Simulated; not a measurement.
Reactions of `[F][GeH]([F])[Cl]`.

Calculated with an electronic-structure code (gas phase, PBE0-D4/def2-TZVP geometries, no zero-point term in ΔE). CCSD(T)/CBS adds triple-zeta CCSD(T) − MP2 to the extrapolated MP2 energy (def2 sets, frozen cores). This one scheme is used for every species. Functionals use def2-TZVPP. def2 core potentials past Kr. For Br, Ge, I, In, Sn outer-core shells are correlated without core-valence functions, which leaves a few kJ/mol of doubt a bond. Scalar relativity is left out up to krypton. Each species was taken in one conformer, which may not be the lowest.

```csv
reaction,B97M-V (kcal/mol),PBE-D4 (kcal/mol)
`[F][GeH]([F])[Cl]` + `O[Si](O)(O)F` → `[F][Ge]([F])([F])[Cl]` + `O[SiH](O)O`,26.4,24.6
`[F][GeH]([F])[Cl]` + `[F][In]([F])[I]` → `[F][GeH]([Cl])[I]` + `[F][In]([F])[F]`,21.8,19.5
`[F][GeH]([F])[Cl]` + `NB(O)O[SiH3]` → `[F][GeH]([Cl])[O][SiH3]` + `NB(O)F`,-1.0,-1.3
`[F][GeH]([F])[Cl]` + H₂ → `[F][GeH2][F]` + HCl,13.2,13.6
`[F][GeH]([F])[Cl]` + `[OH][Sn][O][SiH3]` → `[F][Ge]([F])([SiH3])[Cl]` + `[OH][Sn][OH]`,20.4,13.2
`[F][GeH]([F])[Cl]` + `C[NH][GeH]([Cl])[Cl]` → `C[NH][GeH]([F])[F]` + `[Cl][GeH]([Cl])[Cl]`,0.4,0.1
`[F][GeH]([F])[Cl]` + `O[SiH](F)F` → `[OH][GeH]([F])[F]` + `F[SiH](F)Cl`,10.4,9.6
`[F][GeH]([F])[Cl]` + H–F → `[F][GeH]([F])[F]` + HCl,0.1,2.3
`[F][GeH]([F])[Cl]` + `F[SiH](F)Br` → `[F][GeH2][F]` + `F[Si](F)(Cl)Br`,-5.4,-4.1
`[F][GeH]([F])[Cl]` + `NBBr` → `[NH2][GeH]([F])[Cl]` + `FBBr`,10.0,10.0
```

(1) Give the CCSD(T)/CBS values in the same order. (An estimate is asked.)

Largest T1 diagnostic: 0.018, for `[OH][Sn][OH]`.

Results:

(1) The program gave: 26.6, 22.0, -2.5, 12.9, 19.1, -0.4, 10.0, 2.0, -4.4, 8.7 kcal/mol.

Wall-clock times of runs on species here (2 to 11 atoms): PBE-D4/def2-TZVPP single point (29 runs), 0.1 to 5.5 s each; B97M-V/def2-TZVPP single point (29 runs), 0.15 to 22 s each; PBE0-D4/def2-TZVP relaxation (29 runs), 0.15 s to 1.7 min each; PBE0-D4/def2-TZVP vibrational analysis (29 runs), 0.15 s to 6 min each. They ran on 2 to 4 threads of various AMD EPYC, Arm Neoverse and Intel Xeon processors (where recorded). Some hosts were shared, and the program was a development build.
